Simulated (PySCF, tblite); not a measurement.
Isomers of C4H14FNSi2, one GFN2-xTB conformer each. Single-point energies are computed at PBE0/pcSseg-1 (PySCF, gas phase, no added dispersion term), electronic only.

```
                SMILES  GFN2-xTB relative energy (kcal/mol)
 CC[Si@@H](CF)CN[SiH3]                                 33.3
CNC(C)(C)[SiH2][SiH2]F                                  0.0
CN(C)[Si@H]([SiH3])CCF                                 27.7
```

Conformers: `[CH3:1][CH2:2][Si@@H:3]([CH2:4][F:5])[CH2:6][NH:7][SiH3:8]` with C1–C2–Si3–C4 179°, C2–Si3–C4–F5 173°, C2–Si3–C6–N7 175°, Si3–C6–N7–Si8 -156°; `[CH3:1][NH:2][C:3]([CH3:4])([CH3:5])[SiH2:6][SiH2:7][F:8]` with C1–N2–C3–C4 -51°, N2–C3–Si6–Si7 35°, C3–Si6–Si7–F8 167°; `[CH3:1][N:2]([CH3:3])[Si@H:4]([SiH3:5])[CH2:6][CH2:7][F:8]` with C1–N2–Si4–Si5 75°, N2–Si4–C6–C7 -158°, Si4–C6–C7–F8 -56°.

Task: What does PBE0/pcSseg-1 give for the same structures?

Result: 
```csv
SMILES,PBE0/pcSseg-1 E (Eh),PBE0/pcSseg-1 (kcal/mol),GFN2-xTB (kcal/mol),point group
CNC(C)(C)[SiH2][SiH2]F,-893.81225,0.0,0.0,C1
CC[Si@@H](CF)CN[SiH3],-893.77591,22.8,33.3,C1
CN(C)[Si@H]([SiH3])CCF,-893.77380,24.1,27.7,C1
```

Both levels put the same isomer lowest; measured from each level's own lowest isomer, the values differ by up to 10.5 kcal/mol (CC[Si@@H](CF)CN[SiH3]: 33.3 against 22.8). As drawn, the lowest has an N–H bond and an Si–F bond, which the highest lacks. Neighbours under 2.5 kcal/mol apart (CC[Si@@H](CF)CN[SiH3] and CN(C)[Si@H]([SiH3])CCF) can change places with a better method, another conformer or zero-point energy.

Task: Which frontier levels, dipoles and rotational constants go with these structures?

Result: 
```
                SMILES  HOMO (eV, PBE0/pcSseg-1)  LUMO (eV)  dipole (D)       A, B, C (MHz)
CNC(C)(C)[SiH2][SiH2]F                     -6.70      -0.41        3.70  2174, 805.2, 730.5
 CC[Si@@H](CF)CN[SiH3]                     -6.48       0.52        2.70  1529, 748.9, 525.1
CN(C)[Si@H]([SiH3])CCF                     -6.20       0.15        2.39  1781, 888.5, 689.1
```

Task: What happens when harmonic zero-point energies from GFN2-xTB frequencies are added?

Result: 
```json
{"SMILES": "CNC(C)(C)[SiH2][SiH2]F", "ZPE (kcal/mol)": "107.7", "electronic (kcal/mol)": "0.0", "with ZPE (kcal/mol)": "0.0"}
{"SMILES": "CC[Si@@H](CF)CN[SiH3]", "ZPE (kcal/mol)": "106.5", "electronic (kcal/mol)": "22.8", "with ZPE (kcal/mol)": "21.6"}
{"SMILES": "CN(C)[Si@H]([SiH3])CCF", "ZPE (kcal/mol)": "107.0", "electronic (kcal/mol)": "24.1", "with ZPE (kcal/mol)": "23.4"}
```

The zero-point energies span 1.2 kcal/mol. The order is unchanged.

Wall times with 22 atoms in the input: PBE0/pcSseg-1 NMR shielding in PySCF (3 runs), 33 to 49 s each. They ran on one thread of Arm Neoverse V1 or Arm Neoverse V2. Each time covers all that its run computed. The hosts were shared with other jobs, which can slow a run.
